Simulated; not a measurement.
All-electron atom: Lu2+ in [Xe] 4f14 6s1. Calculated with a radial shooting solver on a logarithmic mesh with Libxc functionals: Dirac Kohn-Sham, LDA (Slater exchange, Perdew-Wang correlation), spin-unpolarised, spherical densities, point nucleus.

Unscreened Slater integrals over Kohn-Sham orbitals (hartree). Large and small components are both included. Empty in this configuration: 5d3/2.

\begin{tabular}{lr}
integral & value \\ \hline
F0(6s1/2,6s1/2) & 0.29663 \\
F0(6s1/2,4f7/2) & 0.38622 \\
G3(6s1/2,4f7/2) & 0.015093 \\
F0(6s1/2,4f5/2) & 0.38672 \\
G3(6s1/2,4f5/2) & 0.014636 \\
F0(6s1/2,5p3/2) & 0.36351 \\
G1(6s1/2,5p3/2) & 0.034971 \\
F0(6s1/2,5d3/2) & 0.33584 \\
G2(6s1/2,5d3/2) & 0.10625 \\
F0(4f7/2,4f7/2) & 1.2918 \\
F2(4f7/2,4f7/2) & 0.60384 \\
F4(4f7/2,4f7/2) & 0.37692 \\
F6(4f7/2,4f7/2) & 0.27063 \\
F0(4f7/2,4f5/2) & 1.3042 \\
F2(4f7/2,4f5/2) & 0.61027 \\
F4(4f7/2,4f5/2) & 0.38107 \\
G2(4f7/2,4f5/2) & 0.60835 \\
G4(4f7/2,4f5/2) & 0.37993 \\
G6(4f7/2,4f5/2) & 0.27284 \\
F0(4f7/2,5p3/2) & 0.77329 \\
F2(4f7/2,5p3/2) & 0.25234 \\
G2(4f7/2,5p3/2) & 0.12755 \\
G4(4f7/2,5p3/2) & 0.098408 \\
F0(4f7/2,5d3/2) & 0.54849 \\
F2(4f7/2,5d3/2) & 0.12650 \\
G3(4f7/2,5d3/2) & 0.048259 \\
G5(4f7/2,5d3/2) & 0.036188 \\
F0(4f5/2,4f5/2) & 1.3167 \\
F2(4f5/2,4f5/2) & 0.61698 \\
F4(4f5/2,4f5/2) & 0.38542 \\
F0(4f5/2,5p3/2) & 0.77609 \\
F2(4f5/2,5p3/2) & 0.24960 \\
G2(4f5/2,5p3/2) & 0.12329 \\
G4(4f5/2,5p3/2) & 0.095643 \\
F0(4f5/2,5d3/2) & 0.54958 \\
F2(4f5/2,5d3/2) & 0.12416 \\
G1(4f5/2,5d3/2) & 0.059004 \\
G3(4f5/2,5d3/2) & 0.046274 \\
F0(5p3/2,5p3/2) & 0.63769 \\
F2(5p3/2,5p3/2) & 0.34230 \\
F0(5p3/2,5d3/2) & 0.49735 \\
F2(5p3/2,5d3/2) & 0.23488 \\
G1(5p3/2,5d3/2) & 0.27693 \\
G3(5p3/2,5d3/2) & 0.16900 \\
F0(5d3/2,5d3/2) & 0.42314 \\
F2(5d3/2,5d3/2) & 0.21658 \\
\end{tabular}

Timing: the calculation behind this took 0.2 s of wall time on one thread of Intel Xeon Platinum 8375C. The host was shared with other jobs, which can slow a run.
